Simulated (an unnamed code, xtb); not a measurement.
One start relaxed at several levels (xtb for GFN2-xTB, else the unnamed code in def2-TZVP; the unnamed code runs restricted): Ge(CH3)4, start shape: seesaw.

```xyz
17

Ge     0.4622    -0.2816     0.0604
C      1.0930     1.0557     1.4679
H      1.2597     0.5381     2.4125
H      2.0233     1.5187     1.1387
H      0.3334     1.8253     1.6048
C     -0.1686    -1.6188    -1.3472
H     -0.3353    -1.1012    -2.2919
H      0.5910    -2.3883    -1.4842
H     -1.0989    -2.0817    -1.0181
C      0.3545     1.2202    -1.3181
H      0.6528     2.1610    -0.8554
H      1.0215     0.9981    -2.1511
H     -0.6684     1.3047    -1.6850
C     -1.1627    -0.7279     1.2126
H     -1.7698    -1.4805     0.7095
H     -0.8304    -1.1145     2.1760
H     -1.7567     0.1726     1.3684
```
Charge 0, spin multiplicity 1.

Bonds are judged by distance (1.2 times the sum of covalent radii, 1.32 for bridging hydrogen, 1.5 where pieces are held stiffly; atoms across a flat four-ring of two O, N, S or halogen bridges, and doubly bridged s-block atoms, are not joined).

| level | first stationary point | lowering from it (kcal/mol) | final structure | point group | C–Ge bonds (Å) | C–H bonds (Å) | lowest mode (cm⁻¹) | rough cost (core-s, shared machine) |
|---|---|---|---|---|---|---|---|---|
| GFN2-xTB | minimum | 0.0 | same bonds, tetrahedral | Td | 1.987 | 1.086 | 91 | - |
| PBE | minimum | 0.0 | same bonds, tetrahedral | Td | 1.976 | 1.099 | 112 | 900 |
| PBE0 | minimum | 0.0 | same bonds, tetrahedral | Td | 1.961 | 1.092 | 117 | 2000 |
